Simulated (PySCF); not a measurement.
# Rn(49+): ionisation energy

Rn(49+) [Kr] 4d1 (2D) → Rn(50+) [Kr] (1S), as a difference of total energies. All numbers are calculated (PySCF 2.14, the spin-free X2C one-electron Hamiltonian (Gaussian nucleus), in an even-tempered Gaussian basis (18 s from 6.1 bohr⁻², ratio 2.5; 14 p from 8 bohr⁻², ratio 2.5; 8 d from 8 bohr⁻², ratio 2.5; 4 f from 32 bohr⁻², ratio 2.7; 3 g from 49 bohr⁻², ratio 2.7)). The calculations carry no spin-orbit coupling.

| method | ionisation energy (eV) |
| --- | --- |
| UHF | 2649.4 |
| B97-3 | 2652.5 |
| r2SCANh | 2651.6 |

Breit and QED terms and the two-electron picture change are absent.

The reference lies between the lowest fine-structure levels, while these numbers refer to the centres of the terms.

For comparison: 2674 ± 4 eV (theoretical estimate listed by NIST; NIST Atomic Spectra Database, ionization energies).
